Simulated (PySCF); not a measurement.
Someone meant to run B3LYP/6-31G, TDA (PySCF) on CaCl₂, charge +1, doublet, geometry from GFN2-xTB (such geometries of metal compounds can be far from the true shape) (a state made from the parent by changing its charge; the spin is typed, not shown lowest).

The PySCF input:
```python
from pyscf import gto, scf, dft, tdscf

mol = gto.M(
    atom='''
Ca    0.721741   -0.855019    0.543995
Cl    0.570222    0.732064   -1.279703
Cl   -1.419329    0.273841    0.639709
''',
    basis='6-31g',
    charge=1,
    spin=1,
    verbose=4,
)

mf = dft.UKS(mol)
mf.xc = 'b3lyp'
mf.kernel()
td = mf.TDA()
td.nstates = 5
td.analyze()
td.kernel()
```

The log (banner, timings and long lists left out):

```
damping factor = 0
level_shift factor = 0
DIIS = <class 'pyscf.scf.diis.CDIIS'>
diis_start_cycle = 1
diis_space = 8
diis_damp = 0
SCF conv_tol = 1e-09
SCF conv_tol_grad = None
SCF max_cycles = 50
direct_scf = True
direct_scf_tol = 1e-13
number electrons alpha = 27  beta = 26
XC library pyscf.dft.libxc version 7.1.2
    S. Lehtola, C. Steigemann, M. J. T. Oliveira, and M. A. L. Marques,  SoftwareX 7, 1–5 (2018)
XC functionals = b3lyp
    P. J. Stephens, F. J. Devlin, C. F. Chabalowski, and M. J. Frisch,  J. Phys. Chem. 98, 11623 (1994)
radial grids:
    Treutler-Ahlrichs [JCP 102, 346 (1995); DOI:10.1063/1.469408] (M4) radial grids

becke partition: Becke, JCP 88, 2547 (1988); DOI:10.1063/1.454033
pruning grids: <function nwchem_prune>
grids dens level: 3
symmetrized grids: False
atomic radii adjust function: <function treutler_atomic_radii_adjust>
small_rho_cutoff = 0
Set gradient conv threshold to 3.16228e-05
tot grids = 58184
init E= -1598.09131321435

cycle= 1 E= -1597.65036428194  delta_E= 0.441  |g|= 0.148  |ddm|= 1.42
cycle= 2 E= -1597.6603824391  delta_E= -0.01  |g|= 0.133  |ddm|= 0.664
cycle= 3 E= -1597.67276290837  delta_E= -0.0124  |g|= 0.00483  |ddm|= 0.247
cycle= 4 E= -1597.67278284089  delta_E= -1.99e-05  |g|= 0.000738  |ddm|= 0.0126
cycle= 5 E= -1597.67278372315  delta_E= -8.82e-07  |g|= 0.000226  |ddm|= 0.00271
cycle= 6 E= -1597.67278368898  delta_E= 3.42e-08  |g|= 0.000386  |ddm|= 0.00111
cycle= 7 E= -1597.67278381695  delta_E= -1.28e-07  |g|= 2.51e-05  |ddm|= 0.000649
cycle= 8 E= -1597.6727838226  delta_E= -5.65e-09  |g|= 7.3e-06  |ddm|= 0.000275
cycle= 9 E= -1597.67278382322  delta_E= -6.21e-10  |g|= 7.51e-07  |ddm|= 0.000118
Extra cycle  E= -1597.67278382323  delta_E= -4.32e-12  |g|= 3.26e-07  |ddm|= 5.39e-06
converged SCF energy = -1597.67278382323  <S^2> = 0.75186157  2S+1 = 2.0018607
Traceback (most recent call last):
  File "input.py", line 20, in <module>
  File "site-packages/pyscf/tdscf/uhf.py", line 573, in analyze
TypeError: unsupported operand type(s) for *: 'NoneType' and 'float'
```

Task: Diagnose this run.

Result: td.analyze() was called ahead of td.kernel(). The run stops with an error: `TypeError: unsupported operand type(s) for *: 'NoneType' and 'float'`. Mend: kernel first.
```diff
 td.nstates = 5
+td.kernel()
 td.analyze()
-td.kernel()
```
The mended run converges to -1597.67278 Eh.
